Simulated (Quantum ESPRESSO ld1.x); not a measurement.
The thorium ion Th2+, configuration [Hg] 5f1 6p4 6d1 6f2 (not the ground configuration). All-electron calculation, scalar-relativistic Kohn-Sham, LDA (Slater exchange, VWN5 correlation), spin-polarised, spherical densities, point nucleus; open shells are filled with parallel spins first. Program: ld1.x of Quantum ESPRESSO 7.5. Some entries of the table are withheld. Estimate them.

orbital  occ.  eigenvalue (hartree)  <r> (bohr)
1s up       1              -4042.57     0.01409
1s down     1              -4042.57     0.01409
2s up       1              -750.327     0.05921
2s down     1              -750.324     0.05921
2p up       3              -627.977     0.05488
2p down     3              -627.974     0.05488
3s up       1              -188.629      0.1528
3s down     1              -188.624      0.1528
3p up       3              -154.491      0.1566
3p down     3              -154.485      0.1566
3d up       5              -123.907      0.1422
3d down     5              -123.902      0.1422
4s up       1              -47.9849      0.3318
4s down     1              -47.9784      0.3318
4p up       3              -36.8267      0.3567
4p down     3              -36.8202      0.3567
4d up       5              -25.2784      0.3709
4d down     5              -25.2713      0.3708
4f up       7              -12.9040      0.3703
4f down     7              -12.8957      0.3702
5s up       1              -11.2034      0.6971
5s down     1              -11.1812      0.6966
5p up       3              -7.79611      0.7856
5p down     3              -7.76918      0.7846
5d up       5              -4.14540      0.9317
5d down     5              -4.10826      0.9281
6s up       1              -2.52147       1.520
6s down     1              -2.43861       1.514
6p up       3                   (1)       1.818
6p down     1                   (2)       1.817
5f up       1              -0.95047       1.486
5f down     0              -0.88022       1.467
6d up       1                   (3)         (4)
6d down     0                   (5)         (6)
6f up       2              -0.27969       4.987
6f down     0              -0.23641       5.415

Answer. 
(1) 6p up eigenvalue (hartree): -1.66698
(2) 6p down eigenvalue (hartree): -1.57608
(3) 6d up eigenvalue (hartree): -0.81447
(4) 6d up <r> (bohr): 2.499
(5) 6d down eigenvalue (hartree): -0.73104
(6) 6d down <r> (bohr): 2.540

Timing: the run behind this took 1.4 s on one thread (processor not recorded).
